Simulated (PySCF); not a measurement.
# Cu(IH)(vinyl) in a uniform electric field

Species: Cu(IH)(vinyl), C₅H₇CuN₂ (singlet state).
Cartesian coordinates in Å at the PBE0-D3(BJ)/def2-SVP level; atoms count from 1:
```
atom  x, y, z in Å
Cu1   -0.0752   -0.2268   -1.1408
C2    -0.0615   -0.2346    0.7787
N3     0.9915   -0.3600    1.6182
C4     0.6289   -0.3023    2.9464
C5    -0.7193   -0.1321    2.9549
N6    -1.1021   -0.0961    1.6317
H7     1.9362   -0.4824    1.2780
H8     1.3402   -0.3844    3.7630
H9    -1.4182   -0.0368    3.7806
H10   -2.0514    0.0247    1.3036
C11   -0.0912   -0.2005   -3.0502
C12    0.2310    0.8422   -3.8357
H13   -0.3912   -1.0998   -3.6191
H14    0.5485    1.8126   -3.4290
H15    0.2009    0.8001   -4.9362
```

Level: CAM-B3LYP/def2-SVPD (PySCF); nuclei fixed, core orbitals frozen in the response. Permanent dipole (-0.078, -0.486, 9.356) D (1 au = 2.5417 D). Static polarisability (au):

```
x    88.55   0.45  -2.65
y     0.45  77.73  -9.86
z    -2.65  -9.86 137.02
```

Only the terms in μ and α are kept: μ(F) = μ + αF and ΔE = −μ·F − ½ F·αF.

Question: What do fields of 0.154 V/Å (0.003 au) along the six axis directions do?

Answer: 
```json
{"field along": "+x", "induced x (D)": "0.675", "induced y (D)": "0.003", "induced z (D)": "-0.020", "total size (D)": "9.367", "−μ·F (kJ/mol)": "+0.242", "−½F·αF (kJ/mol)": "-1.046"}
{"field along": "−x", "induced x (D)": "-0.675", "induced y (D)": "-0.003", "induced z (D)": "0.020", "total size (D)": "9.419", "−μ·F (kJ/mol)": "-0.242", "−½F·αF (kJ/mol)": "-1.046"}
{"field along": "+y", "induced x (D)": "0.003", "induced y (D)": "0.593", "induced z (D)": "-0.075", "total size (D)": "9.282", "−μ·F (kJ/mol)": "+1.506", "−½F·αF (kJ/mol)": "-0.918"}
{"field along": "−y", "induced x (D)": "-0.003", "induced y (D)": "-0.593", "induced z (D)": "0.075", "total size (D)": "9.493", "−μ·F (kJ/mol)": "-1.506", "−½F·αF (kJ/mol)": "-0.918"}
{"field along": "+z", "induced x (D)": "-0.020", "induced y (D)": "-0.075", "induced z (D)": "1.045", "total size (D)": "10.416", "−μ·F (kJ/mol)": "-28.993", "−½F·αF (kJ/mol)": "-1.619"}
{"field along": "−z", "induced x (D)": "0.020", "induced y (D)": "0.075", "induced z (D)": "-1.045", "total size (D)": "8.322", "−μ·F (kJ/mol)": "+28.993", "−½F·αF (kJ/mol)": "-1.619"}
```

Question: For the field (0.0018, 0.0027, 0.0015) au, what is the induced dipole, and what angle does it make with the field?

Answer: αF = (0.398, 0.498, 0.443) D, at 10.8° to the field. The polarisability along this direction, F·αF/F², is 83.88 au, against a mean of 101.10 au.

Question: Which field along μ doubles the dipole in that direction (linear response)?

Answer: The polarisability along the dipole is 137.92 au, so F = 3.6860 au / 137.92 au = 0.0267 au = 1.37 V/Å; higher-order terms are ignored.

Question: What field makes μF equal to kT at 200 K?

Answer: kT = 0.6334 × 10⁻³ Eh, so F = 0.000172 au = 0.884 MV/cm.

Question: A unit point charge sits 12 Å away. Estimate the induction energy −αe²/2R⁴ with the mean polarisability, treating the molecule as a point.

Answer: R = 22.68 bohr, so the energy is −101.1/(2 × 22.68⁴) Eh = -0.502 kJ/mol. The charge–dipole term at its most favourable orientation, −μe/R², is -18.8 kJ/mol.

Isolated species at its PBE0-D3(BJ)/def2-SVP geometry, gas phase.

Cost: the TDDFT CAM-B3LYP/def2-SVPD run behind this (15 atoms in its input) took 7.5 min on one thread of Intel Xeon at 2.5 GHz, with a peak memory of 1.4 GiB. The host was shared, so the time is rough.
